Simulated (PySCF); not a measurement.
Unknowns

How the numbers were obtained: GIAO PBE0/pcSseg-1 shieldings, geometry: GFN2-xTB, in PySCF (non-relativistic Hamiltonian, no solvent model, rapidly exchanging positions averaged, one computed conformer).

δ = σ(ref) − σ, references computed at the same level: $^{1}$H, $^{13}$C against TMS. Splittings of carbon signals by F and P are missing where no couplings were computed. Where no couplings were computed, multiplicities follow the n + 1 count of equivalent neighbours, and m marks all less simple cases (inequivalent or close neighbours, rings, F or P nearby). Acid and N–H amide carbonyl carbons lie up to 10 ppm further downfield in solution (hydrogen bonding). Shifts are as computed. Against solution values, carbons near 30 ppm lie about +3 ppm off and those near 130 ppm about +5 ppm. Of 1211 compounds with measured shifts, 218 miss one by over three times the rms of a fit or turn the order of signals round; such compounds aren't used in these exercises. OH and NH positions are gas-phase values without hydrogen bonding to other molecules.

**Question.** C$_{4}$H$_{5}$F. $^{1}$H NMR (500 MHz, computed): δ 5.72 (m, 1H), 5.27 (m, 2H), 5.06 (m, 2H). $^{13}$C{$^{1}$H} NMR (computed): δ 221.0 (C), 93.8 (CH), 85.8 (CH2), 79.7 (CH2). What is it?

**Answer.** `C=C=CCF`. The formula gives 2 degrees of unsaturation (no ring in the answer). 4 carbon signals for 4 carbons: no two carbons are equivalent. Carbon types of the structure: 1 × C, 1 × CH, 2 × CH2, which accounts for all hydrogens. δC 221.0: central carbon of an allene; the central sp carbon of an allene is among the most deshielded carbons of hydrocarbons. δC 93.8, 79.7: terminal carbon of a cumulated C=C=C unit. δC 85.8: allylic sp3 CH2 bonded to F; pulled downfield by the heteroatom. δH 5.27: hydrogen on an allylic sp3 CH2 bonded to F; its carbon carries F, which withdraws density.

This is the structure that produced the data.

**Question.** C$_{7}$H$_{9}$NOSi. $^{1}$H NMR (400 MHz, computed): δ 8.86 (d, 1H), 8.17 (d, 1H), 6.63 (m, 1H), 6.49 (br, 1H), 6.48 (m, 1H), 6.47 (m, 1H), 6.27 (m, 1H), 4.85 (m, 1H), 4.65 (d, 1H). $^{13}$C{$^{1}$H} NMR (computed): δ 160.0 (C), 158.7 (CH), 154.4 (CH), 146.5 (CH2), 142.3 (CH), 140.7 (CH), 104.0 (CH). Identify the compound.

**Answer.** `C=C[Si@H]1C=CC(NC=O)=C1`. The formula gives 5 degrees of unsaturation (1 ring in the answer). 7 carbon signals for 7 carbons: no two carbons are equivalent. Carbon types of the structure: 1 × C, 5 × CH, 1 × CH2, leaving 2 H on heteroatoms. δC 160.0: alkene carbon bearing nitrogen; an sp2 carbon further deshielded by the attached heteroatom. δC 158.7: amide carbonyl carbon; lone-pair donation from the attached heteroatom keeps it upfield of a ketone carbonyl. δC 146.5: terminal =CH2 carbon; as expected for a trigonal carbon in a double bond. δC 104.0: β carbon of an enol-ether or enamine type C=C; the O or N lone pair pushes π density onto this β carbon and shields it.

The data come from this structure; uniqueness wasn't tested.

Of two timed runs behind this (PBE0/pcSseg-1 NMR shielding; inputs of 10 to 19 atoms), the shorter took 6.4 s of wall time and the longer 90 s, on one thread of Arm Neoverse N1 or Arm Neoverse V1. The hosts were shared with other jobs.
